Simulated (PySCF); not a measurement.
Compound: cis-Pd(CN)2(PF3)2, C2F6N2P2Pd (singlet state).
Bonds: Pd1–C2, Pd1–C4, Pd1–P6, Pd1–P10, C2–N3, C4–N5, P6–F7, P6–F8, P6–F9, P10–F11, P10–F12, P10–F13.

Theory: PySCF, PBE0-D3(BJ)/def2-SVP geometry optimisation, gas phase, def2 core potentials past Kr.

(1) Give the optimised bond lengths and angles.

Answers

(1) 
```csv
bond,length (Å)
"Pd1–C2, Pd1–C4",1.970
"Pd1–P6, Pd1–P10",2.267
"C2–N3, C4–N5",1.162
"P6–F7, P6–F9, P10–F11",1.562
"P6–F8, P10–F12, P10–F13",1.573
```

Bonds in one row agree within 0.01 Å and their mean is given. A selection of angles:
```csv
angle,degrees
C2–Pd1–C4,87.4
C2–Pd1–P6,171.4
C2–Pd1–P10,88.5
C4–Pd1–P6,84.0
C4–Pd1–P10,175.9
P6–Pd1–P10,100.1
Pd1–C2–N3,177.0
Pd1–C4–N5,175.2
Pd1–P6–F7,117.6
Pd1–P6–F8,118.7
F7–P6–F8,99.6
F7–P6–F9,100.9
Pd1–P10–F11,120.7
Pd1–P10–F12,116.5
```

Torsions: C2–Pd1–P10–F11 -1° (synperiplanar). The mirror-image conformer, all signs reversed, is as good.

Pd1 (palladium bonded to 2 C and 2 P) has angles from 84.0° to 175.9°. P6 (phosphorus bonded to 3 F and Pd) is distorted tetrahedral (angles from 99.6° to 118.7°).

Point group: near Cs, missed by 0.17 Å at most; the miss may be what the optimiser left on a soft mode. No frequency check.

Run time: the PBE0-D3(BJ)/def2-SVP geometry optimisation behind this (13 atoms in its input) took 6.5 min of wall time on one thread of Intel Xeon 6975P-C, with a peak memory of 1.2 GiB. The host was shared with other jobs, which can slow a run.
